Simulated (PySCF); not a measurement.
These 2 structures share the formula C6H7Cl3OZr (singlet state). The calculation used PySCF 2.14.0, PBE0-D3(BJ)/def2-SVP geometry optimisation, gas phase, def2 core potentials past Kr. One conformer each; no zero-point energy, no entropy. No frequencies were run at this level. Point groups hold within 0.08 Å.

Question: Rank from lowest to highest electronic energy at this level (kJ/mol).
A. Zr(C5H4CH2OH)Cl3 (`OC[c-]12->[Zr+]345([Cl])([Cl])([Cl])<-[cH]([cH]->3[cH]->41)[cH]->52`)
B. `CO[c-]12->[Zr+]345([Cl])([Cl])([Cl])<-[cH]([cH]->3[cH]->41)[cH]->52` (Zr(C5H4OMe)Cl3)

Answer: A (0.0), B (21.9).

| SMILES | E (Eh) | E rel (kJ/mol) | dipole (D) | point group | A, B, C (MHz) |
| --- | --- | --- | --- | --- | --- |
| OC[c-]12->[Zr+]345([Cl])([Cl])([Cl])<-[cH]([cH]->3[cH]->41)[cH]->52 | -1734.55767 | 0.0 | 4.58 | C1 | 771.1, 456.0, 438.7 |
| CO[c-]12->[Zr+]345([Cl])([Cl])([Cl])<-[cH]([cH]->3[cH]->41)[cH]->52 | -1734.54932 | 21.9 | 4.74 | C1 | 756.9, 497.6, 476.1 |

Q: How do the relative energies change in single points at KT2/pcSseg-1 (def2-TZVP on Zr) (no added dispersion term) on the same geometries?

A: 
| SMILES | PBE0-D3(BJ)/def2-SVP (kJ/mol) | KT2/pcSseg-1 (def2-TZVP on Zr) (kJ/mol) | shift |
| --- | --- | --- | --- |
| OC[c-]12->[Zr+]345([Cl])([Cl])([Cl])<-[cH]([cH]->3[cH]->41)[cH]->52 | 0.0 | 0.0 | 0.0 |
| CO[c-]12->[Zr+]345([Cl])([Cl])([Cl])<-[cH]([cH]->3[cH]->41)[cH]->52 | 21.9 | 24.8 | +2.9 |

Each column counts from its own lowest isomer. The order is unchanged; the largest shift is 2.9 kJ/mol.

Q: As an exercise, what shares would exp(−E/RT) give at 1000 K from these electronic energies alone (no entropy, no degeneracies)?

A: RT = 8.314 kJ/mol: OC[c-]12->[Zr+]345([Cl])([Cl])([Cl])<-[cH]([cH]->3[cH]->41)[cH]->52 93.3 %, CO[c-]12->[Zr+]345([Cl])([Cl])([Cl])<-[cH]([cH]->3[cH]->41)[cH]->52 6.7 %.

Wall times with 18 atoms in the input: KT2/pcSseg-1 Zr:def2-TZVP NMR shielding (2 runs), 4.7 to 5 min each; PBE0-D3(BJ)/def2-SVP geometry optimisation (2 runs), 18 to 19 min each. They ran on one thread of Intel Xeon at 2.5 GHz. This isn't a like-for-like benchmark. The hosts were shared with other jobs, which can slow a run.
